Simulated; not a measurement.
`C[CH](O)[GaH2]` + `N#CO` → `N#C[O][GaH2]` + `CCO` at 700 K and 1 bar (ligand exchange at a Ga–C bond).

Program: an electronic-structure code. Geometries: PBE0-D4/def2-TZVP. ΔE: electronic, gas phase. CCSD(T)/CBS adds triple-zeta CCSD(T) − MP2 to the extrapolated MP2 energy (def2 sets, frozen cores). This one scheme is used for every species. For Ga outer-core shells are correlated without core-valence functions, which leaves a few kJ/mol of doubt a bond. Scalar relativity is left out up to krypton. Each species was taken in one conformer, which may not be the lowest. Close contacts that the SMILES don't draw, and that count in the energies: Ga···O 2.32 Å in `C[CH](O)[GaH2]`.

```csv
species,CCSD(T)/CBS energy (Eh),H − E (kJ/mol),S (J/(mol·K))
`C[CH](O)[GaH2]`,-2079.39695,292.9,448.7
`N#CO`,-168.48100,90.2,286.3
`N#C[O][GaH2]`,-2093.04540,122.5,388.0
`CCO`,-154.88256,262.0,346.5
```

H − E and S are ideal-gas, rigid-rotor, harmonic terms from PBE0-D4/def2-TZVP, for one conformer and one mirror image of each species. 1 Eh = 2625.50 kJ/mol, R = 8.31446 J/(mol·K).

**Question.** By hand: ΔE, ΔH, ΔS and ΔG.

**Answer.** ΔE = (-2093.04540) + (-154.88256) − (-2079.39695) − (-168.48100) = -0.05001 Eh = -131.3 kJ/mol. Δ(H − E) = 122.5 + 262.0 − 292.9 − 90.2 = 1.4, so ΔH = -129.9 kJ/mol. ΔS = 388.0 + 346.5 − 448.7 − 286.3 = -0.5 J/(mol·K). ΔG = -129.9 − 700 × (-0.5)/1000 = -129.6 kJ/mol.

**Question.** By hand: the equilibrium constant, and the temperature at which ΔG would vanish if ΔH and ΔS stayed fixed.

**Answer.** log₁₀ K = −ΔG/(RT ln 10) = 9.7. ΔG = 0 at ΔH/ΔS = 259800 K, far beyond where these terms or the molecules hold.

The number of gas molecules stays the same, so ΔS is small and ΔH decides. A doubt of 5 kJ/mol in ΔE shifts log₁₀ K by 0.4 here. Other conformers and mirror images would add mixing entropy, several J/(mol·K) or more a flexible species. These are equilibria of isolated gas molecules and say nothing of rates. Largest T1 diagnostic: 0.015 (customary marks: 0.02 for closed shells, 0.045 for open ones).

Wall-clock times of runs on species here (4 to 11 atoms): PBE0-D4/def2-TZVP relaxation (4 runs), 14 to 58 s each on 2 threads, plus one NVIDIA H100 GPU for one of the runs; PBE0-D4/def2-TZVP vibrational analysis (4 runs), 22 to 75 s each on 2 threads, plus one NVIDIA H100 GPU for one of the runs. They ran on AMD EPYC 7R13 or Arm Neoverse V2 (where recorded). Some hosts and some GPUs were shared, and the program was a development build.
